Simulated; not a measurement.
**Abstraction of H: C3H7N + SiH(CC)F2 → C3H6N + C2H2F2Si**

Gas-phase species: C3H7N (N-methylethenamine) `C=CNC`, singlet; SiH(CC)F2, doublet; C3H6N `C=C[N]C`, doublet; C2H2F2Si `C#C[SiH](F)F`, singlet. A radical takes H: the energy is the difference in strength between the N–H bond broken and the C–H bond made.

Shapes, held fixed at every level: PBE0-D4/def2-TZVP. Flexible molecules stand in one conformer, not always the lowest. Programs: an electronic-structure code. The zero-point and thermal change to 298 K, harmonic and unscaled (PBE0-D4/def2-TZVP), is -8.1 kJ/mol.

| level | kind | ΔH(298 K) (kJ/mol) |
| --- | --- | --- |
| HF/def2-SVP | Hartree–Fock | -190.7 |
| HF/def2-TZVPP | Hartree–Fock | -196.6 |
| PBE-D4/def2-TZVPP | GGA | -210.3 |
| r2SCAN-D4/def2-TZVPP | meta-GGA | -210.5 |
| B3LYP-D4/def2-TZVPP | global hybrid | -217.3 |
| r2SCAN0-D4/def2-TZVPP | global hybrid | -209.7 |
| wB97X-V/def2-TZVPP | range-separated hybrid | -216.3 |
| B2PLYP/def2-TZVPP | double hybrid | -211.8 |

B2PLYP/def2-TZVPP gives ΔH(298 K) = -211.8 kJ/mol; the levels span -217.3 to -190.7. The median of the levels is -210.4. No measured value is set beside it here. Spin contamination: SiH(CC)F2 (⟨S²⟩ up to 1.18), C3H6N (⟨S²⟩ up to 0.96). Open shells run unrestricted.

Cost: 36 timed runs behind this (inputs of 6 to 11 atoms) needed 1.9 s to 2.9 min of wall time each (median 6 s), on 2 to 4 threads of Arm Neoverse V1 (where recorded). For example: PBE-D4/def2-TZVPP single point (4 runs), 2.5 to 9.5 s each; PBE0-D4/def2-TZVP vibrational analysis (4 runs), 46 s to 2.2 min each. This isn't a like-for-like benchmark. Some hosts were shared, and the program was a development build.
